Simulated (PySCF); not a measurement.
disilylmethane (CH8Si2), singlet, at a GFN2-xTB geometry. Base run: B3LYP/3-21G (PySCF).

Input for PySCF:
```python
from pyscf import gto, scf, dft

mol = gto.Mole()
mol.atom = '''
    Si    1.469501    0.675243   -0.004315
    C     0.249959   -0.773362   -0.140745
    Si   -1.582865   -0.324499    0.068147
    H     2.839701    0.182994   -0.185178
    H     1.181014    1.668952   -1.040543
    H     1.358676    1.297376    1.316715
    H     0.513805   -1.524899    0.604684
    H     0.384534   -1.254531   -1.110514
    H    -1.982528    0.632796   -0.965442
    H    -1.804865    0.261220    1.391816
    H    -2.402995   -1.534148   -0.060719
'''
mol.basis = '3-21g'
mol.charge = 0
mol.spin = 0
mol.verbose = 4
mol.build()

mf = dft.RKS(mol)
mf.xc = 'b3lyp'
mf.kernel()
mf.analyze()
```

The base run was repeated with changes; each row names its change, and settings that it needs were set with it.

```
change                                                            ΔE vs base (eV)  <S^2>  SCF cycles  dipole (D)
----------------------------------------------------------------  ---------------  -----  ----------  ----------
base                                                                         0.00  0.000           8        0.60
reference = unrestricted                                                     0.00  0.000           9        0.60
charge = 1; multiplicity = 4                                                19.30  3.758          12           -
charge = 1; multiplicity = 2                                                10.70  0.757          10           -
charge = -1; multiplicity = 2; reference = restricted open-shell             2.72  0.750           9           -
charge = 2; multiplicity = 1                                                28.21  0.000          16           -
charge = -1; multiplicity = 2                                                2.71  0.752          11           -
charge = 0; multiplicity = 3                                                 7.87  2.005          10        1.86
charge = 0; multiplicity = 5                                                16.83  6.005          13        2.55
```

Open shells are given as the SCF converged; they aren't shown to be the lowest states, and a large step between rows can be another state.

All states are at the same geometry, so the differences are vertical. Another spin state of an ion may lie lower. Anions depend strongly on diffuse functions, and one that lies above the neutral species isn't bound at this level. A row whose <S^2> is well above S(S+1) is a mixture of spin states.
